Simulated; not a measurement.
The numbers below are computed, except where a source is named.
Exchange energies: the exact (Fock) value of the Kohn-Sham orbitals and density-functional approximations, as 100 (|E| - |E exact|)/|E exact|, negative where the magnitude is too small. Species: Rh4+ [Kr] 4d5; Se+ [Ar] 3d10 4s2 4p3; Po4+ [Hg]; Sn2+ [Kr] 4d10 5s2. Code: a radial shooting solver on a logarithmic mesh with Libxc functionals. Model: non-relativistic Kohn-Sham, PBE, spin-polarised, spherical densities, point nucleus. Every spin shell is full or empty, so the densities are truly spherical. Functionals are evaluated on that one density, not self-consistently.

[
 {"functional": "exact (hartree)", "Rh4+": "-132.618", "Se+": "-85.2109", "Po4+": "-372.051", "Sn2+": "-158.260"},
 {"functional": "LDA", "Rh4+": "-5.15", "Se+": "-5.59", "Po4+": "-3.75", "Sn2+": "-4.85"},
 {"functional": "B88", "Rh4+": "-0.02", "Se+": "+0.14", "Po4+": "+0.04", "Sn2+": "+0.04"},
 {"functional": "RPBE", "Rh4+": "-0.26", "Se+": "-0.06", "Po4+": "-0.24", "Sn2+": "-0.22"},
 {"functional": "PW91", "Rh4+": "-0.06", "Se+": "+0.10", "Po4+": "+0.02", "Sn2+": "0.00"},
 {"functional": "SOGGA", "Rh4+": "-2.43", "Se+": "-2.52", "Po4+": "-1.79", "Sn2+": "-2.27"},
 {"functional": "EV93", "Rh4+": "-0.24", "Se+": "+0.14", "Po4+": "-0.53", "Sn2+": "-0.27"},
 {"functional": "APBE", "Rh4+": "+0.29", "Se+": "+0.52", "Po4+": "+0.22", "Sn2+": "+0.32"},
 {"functional": "MVS", "Rh4+": "+0.04", "Se+": "+0.09", "Po4+": "+0.06", "Sn2+": "+0.08"}
]

Cost: 4 timed runs behind this needed 0.28 to 0.42 s of wall time each, on one thread (processor not recorded).
